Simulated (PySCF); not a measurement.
Species: C4H6O4.
Bonds: O1–C2 (double), C2–O3, O3–C4, C4–O5, O5–C6, C6–C7, C7–O8, C4–O8. Hydrogens: H9 on C2; H10 on C4; H11, H12 on C6; H13, H14 on C7.

Method: PBE0-D3(BJ)/def2-SVP geometry optimisation, gas phase in PySCF; density fitting, grid level 1; the optimiser is geomeTRIC in internal coordinates, started from a GFN2-xTB structure.

Step 0: E = -12410.8927 eV
```
atom  x, y, z in Å  |  force x, y, z in eV/Å
O1      2.9991   -1.2154    0.2916    0.206  -0.153  -0.408
C2      2.3152   -0.7881    1.1682    0.106   0.028   0.372
O3      1.0792   -0.3177    1.0671   -0.613   0.185  -0.319
C4      0.4601   -0.3058   -0.2380    0.087  -0.079  -0.220
O5      0.1391    0.9842   -0.5735   -0.143  -0.182   0.270
C6     -1.1334    1.2497    0.0063    0.298  -0.400  -0.138
C7     -1.7175   -0.1545    0.2684    0.473   0.016  -0.217
O8     -0.6994   -1.0359   -0.1927    0.060   0.302   0.170
H9      2.6218   -0.7201    2.2256    0.142  -0.011   0.262
H10     1.1676   -0.7339   -0.9570    0.018  -0.012  -0.011
H11    -1.0127    1.8179    0.9333   -0.031   0.178   0.198
H12    -1.7072    1.8306   -0.7164   -0.195   0.195  -0.120
H13    -2.6182   -0.3645   -0.3095   -0.287  -0.032  -0.075
H14    -1.9065   -0.3227    1.3327   -0.120  -0.035   0.235
```

Step 1: E = -12410.9042 eV
```
atom  x, y, z in Å  |  force x, y, z in eV/Å
O1      3.0507   -1.0431    0.2867   -0.016   0.059   0.049
C2      2.3030   -0.7702    1.1797   -0.075  -0.062  -0.135
O3      0.9987   -0.4952    1.0598    0.088   0.005   0.076
C4      0.4422   -0.3654   -0.2603    0.029   0.118   0.057
O5      0.1985    0.9677   -0.4869   -0.052  -0.016  -0.063
C6     -1.1017    1.2517   -0.0003   -0.112  -0.010  -0.021
C7     -1.7017   -0.1388    0.2758   -0.084  -0.032   0.079
O8     -0.7547   -1.0204   -0.2935    0.098  -0.082   0.056
H9      2.5900   -0.7137    2.2504   -0.026  -0.034   0.013
H10     1.1528   -0.7711   -0.9886    0.009  -0.020  -0.035
H11    -1.0508    1.8713    0.9101    0.001  -0.026  -0.023
H12    -1.6605    1.8049   -0.7716    0.092   0.013  -0.012
H13    -2.6683   -0.3257   -0.2137    0.016   0.098   0.012
H14    -1.8109   -0.3283    1.3584    0.034  -0.011  -0.053
```

Problem. Estimate the geometry and energy of step 2. (The exact step hangs on the optimiser's Hessian estimate; all steps are aligned on step 1, rigid shifts and turns removed.)

Solution. E = -12410.9124 eV, largest force 0.125 eV/Å
```
atom  x, y, z in Å  |  force x, y, z in eV/Å
O1      3.0716   -0.9781    0.2758   -0.092   0.029  -0.052
C2      2.3083   -0.7744    1.1732    0.046  -0.001   0.117
O3      1.0052   -0.4964    1.0695    0.047   0.027  -0.079
C4      0.4432   -0.3626   -0.2477    0.019   0.045  -0.039
O5      0.1931    0.9661   -0.4897    0.047  -0.071   0.021
C6     -1.1091    1.2510   -0.0116   -0.042   0.000   0.002
C7     -1.7048   -0.1372    0.2830   -0.001   0.006  -0.002
O8     -0.7503   -1.0244   -0.2703   -0.052  -0.030   0.034
H9      2.5828   -0.7908    2.2487    0.004  -0.028   0.018
H10     1.1500   -0.7735   -0.9784    0.002   0.009  -0.008
H11    -1.0627    1.8808    0.8907   -0.004   0.006   0.004
H12    -1.6548    1.7978   -0.7955    0.009  -0.004  -0.004
H13    -2.6705   -0.3201   -0.2074    0.003   0.011  -0.005
H14    -1.8146   -0.3145    1.3660    0.013  -0.001  -0.007
```

The energy changes by -0.0081 eV. The first-order estimate −F·Δx gives -0.0137 eV and the mean of the old and new forces, exact on a quadratic surface, -0.0079 eV. The step makes an angle of 72° with the force vector and moves no atom by more than 0.077 Å.

What follows is the cost of the whole optimisation. The run took 1.7 min on one thread, Arm Neoverse V1 (aarch64), no GPU, shared host with 32 logical CPUs at a one-minute load of 27, and the process peaked at 0.62 GiB of memory.
